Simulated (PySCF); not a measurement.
Input of a response calculation (the driver script's job line, then coordinates in Å):

```
{"job": {"kind": "uv", "xc": "CAM-B3LYP", "basis": "def2-SVPD", "ip": true, "nstates": 10}, "charge": 0, "multiplicity": 1}
Pd     0.248762    -0.092476    -0.615015
C     -0.717883    -0.290199     1.398630
C     -0.232559     1.084099     1.415478
C      1.147932     1.038867     1.299621
C      1.541321    -0.362386     1.229337
C      0.399004    -1.169046     1.432338
H     -1.761725    -0.584858     1.511510
H     -0.855575     1.976256     1.458030
H      1.824717     1.887806     1.218130
H      2.567767    -0.716205     1.137539
H      0.370211    -2.255431     1.485724
I      2.015346    -0.105506    -2.551926
P     -1.296036    -0.105914    -2.216910
H     -1.306869     0.961146    -3.148162
H     -2.676444    -0.103619    -1.868289
H     -1.302297    -1.196465    -3.119624
```

Its output, with some lines taken out ([cut]) and without the SCF cycles:

```
converged SCF energy = -961.9271571041

[cut]

Singlet excitations
state   eV       nm        f      main configurations
[cut]
  2   2.8173    440.1   0.00535   H-1->L 0.88
  3   3.1161    397.9   0.00255   H-2->L 0.78, H-5->L 0.10
  4   3.3865    366.1   0.01630   H-4->L 0.74
[cut]
  6   4.2479    291.9   0.25247   H-3->L 0.53, H-7->L 0.17, H-1->L 0.08
  7   4.6520    266.5   0.09819   H-7->L 0.53, H-3->L 0.20, H-6->L 0.12
[cut]
  9   5.1393    241.2   0.01758   H->L+1 0.84
[cut]

[cut]
Vertical ionisation energy (delta-SCF) = 7.4219 eV
[cut]
```

Computed with TDDFT CAM-B3LYP/def2-SVPD, vertical, gas phase, core orbitals frozen in the response, def2 core potentials past Kr in PySCF. Isolated species at its PBE0-D3(BJ)/def2-SVP geometry, gas phase. Atoms past krypton carry effective core potentials; spin–orbit coupling is left out.

Task: Restore the lines that were cut, in order.

Result: 
```
Static polarisability (au): isotropic 157.679, principal 117.430 154.659 200.949
  1   1.7621    703.6   0.00004   H->L 0.92
  5   4.1295    300.2   0.00597   H-5->L 0.84, H-2->L 0.10
  8   5.0852    243.8   0.00282   H-8->L 0.70, H-6->L 0.11
 10   5.3198    233.1   0.29301   H->L+2 0.82
Triplet excitations (Tamm-Dancoff, eV): 1.3249 2.4676 2.6732 2.8300
Vertical electron affinity (delta-SCF) = 1.2031 eV
```

Task: What is the polarisability anisotropy, √(½[(α1 − α2)² + (α2 − α3)² + (α3 − α1)²])?

Result: 72.47 au.

Task: How many basis functions and electrons does this run hold?

Result: 257 basis functions for 96 electrons in 48 doubly occupied orbitals (core potentials stand for the other electrons).

Task: What share of the summed oscillator strength falls to the strongest level in this window?

Result: State 10 at 233 nm: 0.2930 of 0.6943, or 42%.

Task: Which species is it?

Result: PdCpI(PH3), `[PH3]->[Pd+]1234([I])<-[cH]5[cH]->1[cH]->2[cH-]->3[cH]->45` (C5H8IPPd), point group C1.

H and L stand for HOMO and LUMO.

Run time: the TDDFT CAM-B3LYP/def2-SVPD run behind this (16 atoms in its input) took 18 min of wall time on one thread of Intel Xeon at 2.5 GHz, with a peak memory of 1.7 GiB. The host was shared, so the time is rough.
